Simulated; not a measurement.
Bk+, 96 electrons, occupied as [Rn] 5f9 7s1. Calculated with a radial shooting solver on a logarithmic mesh with Libxc functionals: Dirac Kohn-Sham, PBE, spin-unpolarised, spherical densities, point nucleus; open shells are shared between the two j in proportion to 2j + 1.

Spin-orbit splittings of the eigenvalues, e(l+1/2) - e(l-1/2), with zeta = 2 splitting/(2l+1) and mean radii in bohr:

shell	occ.	splitting (eV)	zeta (eV)	<r> j=l-1/2	<r> j=l+1/2
2p	6	5003	3335	0.04175	0.05270
3p	6	1169	779.3	0.1270	0.1467
3d	10	229.3	91.72	0.1261	0.1317
4p	6	312.8	208.6	0.2909	0.3288
4d	10	56.33	22.53	0.3234	0.3344
4f	14	15.33	4.379	0.3190	0.3243
5p	6	78.63	52.42	0.6219	0.7023
5d	10	11.68	4.673	0.7743	0.8022
5f	9	1.459	0.4167	1.217	1.267
6p	6	12.13	8.085	1.490	1.761

Run time: the calculation behind this took 0.21 s of wall time on one thread (processor not recorded).
